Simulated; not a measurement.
Abridged output of a molecular run:

```
Functional definition: HF
822 factors; integrals over basis functions are off by at most 1.1e-3 eV
mean field evaluation 1: about -22930.6534 eV, gradient 3.1e1 eV
mean field evaluation 2: about -22930.6558 eV, gradient 3.1e1 eV
mean field evaluation 4: about -22933.0830 eV, gradient 3.0e0 eV
mean field evaluation 8: about -22933.1147 eV, gradient 1.6e-4 eV
mean field -22933.11466549 eV, -842.7764193333 hartree, gradient 2.6e-6 eV, S^2 0.000000; 0 other end points of the search recorded, 0 dependent functions left out
12 core orbitals not correlated: weight in the atoms' cores, before any rotation towards them, 1.000 or more for the frozen orbitals, at most 0.000 for the correlated occupied ones
reference -22933.11466549 eV, -842.7764193333 hartree; 12, 12 occupied and 60, 60 virtual orbitals, 822 factors
second order -14.44737762 eV of doubles, -0.00000000 eV of singles
cycle   1  -15.11454467 eV  change   -6.7e-1 eV  update   8.4e-2
cycle   2  -15.49494130 eV  change   -3.8e-1 eV  update   2.5e-2
cycle   3  -15.56762985 eV  change   -7.3e-2 eV  update   1.2e-2
cycle   4  -15.56387226 eV  change    3.8e-3 eV  update   3.0e-3
cycle   5  -15.56394650 eV  change   -7.4e-5 eV  update   1.3e-3
cycle   6  -15.56387400 eV  change    7.2e-5 eV  update   4.3e-4
cycle   7  -15.56375831 eV  change    1.2e-4 eV  update   1.5e-4
cycle   8  -15.56378775 eV  change   -2.9e-5 eV  update   4.8e-5
cycle   9  -15.56378351 eV  change    4.2e-6 eV  update   1.5e-5
perturbative correction -0.45565295 eV, -0.0167449372 hartree
Total energy: -22949.13410196 eV, -843.3651227651 hartree
```

Its atoms:

```xyz
8

Cl    0.3391    2.5114    0.3000
Si    0.2602    0.6740   -0.5942
C     0.3342   -0.8041    0.4646
N    -0.9568   -0.4390   -0.2222
H     0.6951    0.8194   -1.9923
H     0.7397   -1.7702    0.1744
H     0.3839   -0.6250    1.5388
H    -1.7954   -0.3665    0.3310
```

(1) Which basis set was used?
A. cc-pV(Q+d)Z
B. def2-QZVPP
C. def2-TZVPP
D. def2-SVP

(2) Write the keys of the input that set method, charge and spin (a neutral closed shell needs none for the last two).

## Answers

(1) D. It gives 84 functions.

(2) 
```yaml
correlation: {method: ccsd_t}
```

Wall times of runs on this molecule (8 atoms): CCSD(T)/def2-SVP single point, 2.9 s; CCSD(T)/def2-TZVPP single point, 52 s. They ran on 2 threads of Intel Xeon Platinum 8259CL. The hosts were shared, and the program was a development build.
